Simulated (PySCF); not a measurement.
C$_{2}$H$_{6}$S, charge +1, doublet, geometry from GFN2-xTB (a state made from the parent by changing its charge; the spin is typed, not shown lowest), with bond 7-3 at 2.2 times its length.

PySCF was given this input:
```python
from pyscf import gto, scf

mol = gto.M(
    atom='''
C     1.280893    0.211694    0.683356
S     0.014998    0.283227   -0.566551
C    -1.303907   -0.646300    0.186007
H     1.542266   -0.823657    0.904808
H     2.157716    0.740657    0.316898
H     0.932316    0.678877    1.605392
H    -0.602021   -2.901262    0.612270
H    -2.153038   -0.652327   -0.493589
H    -1.596275   -0.196255    1.135370
''',
    basis='sto-3g',
    charge=1,
    spin=1,
    verbose=4,
)

mf = scf.UHF(mol)
mf.kernel()
mo_i, mo_e, stable_i, stable_e = mf.stability(internal=True, external=True, return_status=True, nroots=6, tol=1e-6)
print('internally stable:', stable_i, ' externally stable:', stable_e)
if not stable_i:
    umf = mf.copy()
    umf.scf_summary = {}
    umf.kernel(umf.make_rdm1(mo_i, mf.mo_occ))
```

What does the first SCF of this run, before the stability analysis, give for the Mulliken (on the basis functions themselves) charges in atom order, <S^2>, HOMO energy, total energy?


```json
{
  "Mulliken (on the basis functions themselves) charges in atom order": "C1 -0.27, S2 0.51, C3 -0.03, H4 0.13, H5 0.14, H6 0.12, H7 0.03, H8 0.18, H9 0.18",
  "<S^2>": "0.753",
  "HOMO energy": "-15.37 eV",
  "total_energy": "-471.061107 Ha"
}
```

These values belong to the state on which the first SCF converged, which isn't the lowest: the stability analysis finds it internally unstable, and the second SCF ends lower, at -471.11268 Ha with <S^2> = 1.572, a strongly spin-contaminated solution.
